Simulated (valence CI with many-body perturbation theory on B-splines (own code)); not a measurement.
## Sensitivity of CI+MBPT for Fm27+

Computed by configuration interaction combined with many-body perturbation theory (CI+MBPT): five valence electrons over a frozen Dirac-Fock core [Xe] 4f14, a basis of 6 s, 6 p, 5 d, 5 f, 1 g functions for each j, with the one-electron correlation potential Σ1 (screened to all orders), the two-electron term Σ2, the three-electron term Σ3, Breit, model QED; selected single and double excitations, second order for the rest, scaled by the run's own slope (own B-spline code, finite nucleus).

The last digits are not significant, and no measured levels were compared; by estimate large intervals hold to a few tenths of a per cent, small ones and those within an open d or f shell to about a per cent. Only levels of the ground parity were solved; by the run's estimate the other parity begins above the list, which can be wrong where configurations are misplaced.

The reference run has the lowest level (5d3/2^4 5d5/2) J=5/2 and an ionisation energy of 783.540 eV. Its largest variational space holds 9998 state functions.

Levels are named by their leading jj configuration (3d3/2^4 stands for four electrons in 3d with j = 3/2), which in mixed levels can hold well under half, so a name can repeat and another be missing. Letters in brackets count levels of one name in rising energy.

Changed runs:
A. lowest core n in screening and Σ2 4 → 3
B. screening of Σ1 on → off; natural orbitals for correlation on → off
C. size limit of the variational space 10000 → 3000; second order for the rest on → off
D. highest l in the core sums 6 → 1 (bad on purpose)

Excitation energies of the reference run in cm⁻¹, and shifts in cm⁻¹:

| Level | Reference | A | B | C | D |
| --- | --- | --- | --- | --- | --- |
| (5d3/2^3 5d5/2^2) J=5/2 [a] | 120252 | +16 | +182 | +181 | -316 |
| (5d3/2^3 5d5/2^2) J=7/2 [a] | 145086 | +7.6 | +356 | +172 | +1345 |
| (5d3/2^3 5d5/2^2) J=3/2 [a] | 148037 | +9.2 | +471 | +19 | -1180 |
| (5d3/2^3 5d5/2^2) J=11/2 | 151237 | +10 | +463 | +54 | +3860 |
| (5d3/2^3 5d5/2^2) J=9/2 | 159755 | +2.6 | +460 | +303 | +2866 |
| (5d3/2^3 5d5/2^2) J=5/2 [b] | 166197 | +2.1 | +546 | +399 | +728 |
| (5d3/2^3 5d5/2^2) J=1/2 | 172681 | +1.8 | +655 | -300 | -799 |
| (5d3/2^3 5d5/2^2) J=7/2 [b] | 175452 | -3.6 | +589 | +248 | +1933 |
| (5d3/2^3 5d5/2^2) J=3/2 [b] | 209609 | -1.1 | +981 | +92 | -3094 |
| (5d3/2^2 5d5/2^3) J=5/2 [a] | 263888 | +29 | +638 | +59 | -1638 |
| (5d3/2^2 5d5/2^3) J=7/2 [a] | 281884 | +21 | +719 | +33 | +581 |
| (5d3/2^2 5d5/2^3) J=11/2 | 286038 | +24 | +783 | +202 | +3465 |
| Ionisation energy (eV) | 783.540 | -0.009 | +0.200 | -0.083 | -1.808 |

Time and hardware: 5 timed runs behind this took 55 s to 2 min of wall time each (median 89 s), on one thread of Arm Neoverse V1. The hosts were shared with other jobs, which can slow a run.
